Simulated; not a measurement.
Consider the redistribution: `[NH2][GeH2][SiH2]Cl` + `CCB(O)Br` → `[NH2][GeH2][SiH2]O` + `CCB(Cl)Br`.

Isolated molecules relaxed with PBE0-D4/def2-TZVP; ΔE leaves out vibrations. CCSD(T)/CBS is the MP2 limit (def2-TZVPP, def2-QZVPP) plus CCSD(T) − MP2 in def2-TZVPP, frozen cores. DFT in def2-TZVPP. For Br, Ge outer-core shells are correlated without core-valence functions, which leaves a few kJ/mol of doubt a bond. Scalar relativity is left out up to krypton. Each species was taken in one conformer, which may not be the lowest.

```json
{"level": "r2SCAN-D4", "ΔE (kJ/mol)": "44.9"}
{"level": "ωB97M-V", "ΔE (kJ/mol)": "48.0"}
{"level": "B2PLYP", "ΔE (kJ/mol)": "47.6"}
{"level": "PBE", "ΔE (kJ/mol)": "44.6"}
{"level": "r2SCAN", "ΔE (kJ/mol)": "45.1"}
{"level": "HF/def2-TZVPP", "ΔE (kJ/mol)": "67.0"}
{"level": "CCSD(T)/def2-TZVPP", "ΔE (kJ/mol)": "46.5"}
{"level": "HF/def2-QZVPP", "ΔE (kJ/mol)": "68.1"}
```

(1) What does CCSD(T)/CBS give? (An estimate is asked.)

Largest T1 diagnostic among the species: 0.012.

Answers

(1) The program gave: +46.9 kJ/mol. The listed levels differ from it by -2.0, 1.1, 0.7, -2.3, -1.8, 20.1, -0.4, 21.2 kJ/mol.

From PBE to PBE0 (25 % exact exchange), in def2-TZVPP and without D4, ΔE moves by +4.8 kJ/mol. In def2-TZVPP, CCSD(T) changes the Hartree–Fock value by −20.5 kJ/mol (the triples alone add −3.8 kJ/mol) and MP2 changes it by −24.0 kJ/mol.

CCSD(T)/CBS has its own doubt, a few kJ/mol and more with outer-core shells, so smaller differences from it don't rank the levels.

Wall times of runs on species here (10 to 11 atoms): PBE0-D4/def2-TZVPP single point (4 runs), 3 to 4 s each; B97M-V/def2-TZVPP single point (2 runs), 9 to 11 s each; PBE0-D4/def2-TZVP relaxation (4 runs), 28 to 54 s each; CCSD(T)/def2-TZVPP single point (4 runs), 3.1 to 3.7 min each. They ran on 4 threads of Arm Neoverse V1 or Arm Neoverse V2 (where recorded). Some hosts were shared, so the times are rough. The program was a development build.
